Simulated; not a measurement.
CH₄Cl₂OTi, SMILES `[CH3][Ti]([OH])([Cl])[Cl]`. The species carries charge 0 and has multiplicity 1.

| atom | x (Å) | y (Å) | z (Å) |
| --- | --- | --- | --- |
| C1 | -0.817 | 0.817 | 0.676 |
| Ti2 | 0.600 | -0.143 | -0.426 |
| O3 | 0.139 | -1.834 | -0.382 |
| Cl4 | 0.487 | 0.724 | -2.440 |
| Cl5 | 2.513 | 0.251 | 0.577 |
| H6 | -0.805 | 0.411 | 1.691 |
| H7 | -0.591 | 1.886 | 0.693 |
| H8 | -1.794 | 0.643 | 0.216 |
| H9 | 0.268 | -2.754 | -0.605 |

Question: List the harmonic frequencies (cm⁻¹, unscaled) at PBE0-D4/def2-TZVP. (Estimate.)

Answer: the program gave: 104, 113, 135, 138, 144, 178, 184, 299, 417, 463, 557, 559, 588, 831, 1153, 1402, 1403, 3031, 3137, 3142, 3956.

Question: Is this a minimum?

Answer: Yes, all 21 modes are real.

Question: Give the ideal-gas thermochemistry at 298.15 K and 1 bar (rigid rotor, harmonic oscillator; point group Cs, symmetry number 1).

Answer: Zero-point energy 131.2 kJ/mol; H(298) − E = 157.4 kJ/mol; entropy 393.6 J/(mol·K), of which translation 171.4, rotation 119.4, vibration 102.8; G(298) − E = 40.1 kJ/mol.

Question: And at 400, 500, 600, 800 and 1000 K?

Answer: 
```
T (K)  H − E (kJ/mol)  S (J/mol/K)  G − E (kJ/mol)
  400           170.9        432.4            -2.1
  500           185.2        464.3           -46.9
  600           200.3        491.8           -94.8
  800           232.1        537.5          -197.9
 1000           265.8        575.0          -309.2
```

Question: Rotational constants (cm⁻¹)?

Answer: 0.07925, 0.05282, 0.04522.

Wall times of runs on this molecule (9 atoms): PBE0-D4/def2-TZVP relaxation, 29 s; PBE0-D4/def2-TZVP vibrational analysis, 1.9 min. They ran on 4 threads of Intel Xeon Platinum 8488C. The hosts were shared, so the times are rough. The program was a development build.
